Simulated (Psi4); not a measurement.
CH₃Cl₃Sn, charge -1, doublet, geometry from GFN2-xTB (such geometries of metal compounds can be far from the true shape) (a state made from the parent by changing its charge; the spin is typed, not shown lowest) (core potentials on Sn) (a gas-phase anion, which may not be bound at this level).

Here is a job for Psi4.
```
memory 2 GB

molecule {
-1 2
  C    -2.80617644   -0.40162275    0.12082347
  Sn   -0.24461394   -0.03500939    0.01053216
  Cl    0.89982516   -1.44031537   -1.75298602
  Cl    0.41061725    2.34994459   -0.51604998
  Cl    0.94662883   -0.58659495    2.17185494
  H    -2.94846383   -1.38425721    0.54586184
  H    -3.19286124    0.38524350    0.75152957
  H    -3.16113030   -0.33236290   -0.89686246
}

set basis def2-sv(p)
set reference uks

energy('pbe0')
print_variables()
```

**Question.** What does this run give for the <S^2>, total energy, number of basis functions, nuclear repulsion energy?

**Answer.** 
The <S^2> comes out as 0.762 and the total energy comes out as -1634.018415 Ha. The number of basis functions is 100 and the nuclear repulsion energy is 452.4503 Eh.

A gas-phase anion may not be bound at this level; its values then depend on the basis.

These values belong to the state on which the SCF converged, which isn't shown to be the lowest.

**Question.** Roughly what does it cost on one core?

**Answer.** about 12 core-seconds (a rough figure).
